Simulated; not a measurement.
Reactions of C$_{2}$H$_{4}$BN (`CC1=NB1`).

Gas-phase electronic energies from the program, PBE0-D4/def2-TZVP geometries. CCSD(T)/CBS adds triple-zeta CCSD(T) − MP2 to the extrapolated MP2 energy (def2 sets, frozen cores). This one scheme is used for every species, atoms too. DFT in def2-TZVPP. B3LYP here is the variant with VWN-RPA as its local correlation; programs differ in this. No spin–orbit coupling; open shells (•) take unrestricted orbitals. Spin–orbit coupling would lower the free atoms: a little for B, C. Each species was taken in one conformer, which may not be the lowest.

```csv
reaction,ωB97X-V (kcal/mol),B3LYP-D4 (kcal/mol),CCSD(T)/CBS(def2) (kcal/mol)
`CC1=NB1` → `BC1C=N1`,42.0,40.9,40.1
`CC1=NB1` + `C=CC(=O)O` → methyl acrylate + `B1C=N1`,17.5,17.8,18.0
`CC1=NB1` → B• + 2 C• + 4 H• + N•,789.0,789.6,779.8
`CC1=NB1` + H₂ → `B1C=N1` + CH₄,-7.7,-7.6,-7.9
`CC1=NB1` → `B1C=N1` + `[CH2]` (triplet),115.3,111.5,112.3
`CC1=NB1` → `BC#CN`,22.6,15.0,19.6
`CC1=NB1` → `BN=C=C`,-1.0,-10.4,-3.6
`CC1=NB1` → `CB1C=N1`,-3.6,-3.6,-4.1
`CC1=NB1` + H₂O → `OC1=NB1` + CH₄,-2.2,-2.5,0.5
```

Largest T1 diagnostic: 0.017, for `BN=C=C`.

Wall times of runs on species here (2 to 12 atoms): PBE0-D4/def2-TZVPP single point (13 runs), 0.05 to 2.7 s each; PBE0-D4/def2-TZVP vibrational analysis (13 runs), 0.15 s to 2.8 min each. They ran on 2 to 4 threads of various AMD EPYC and Arm Neoverse processors (where recorded). Some hosts were shared, so the times are rough. The program was a development build.
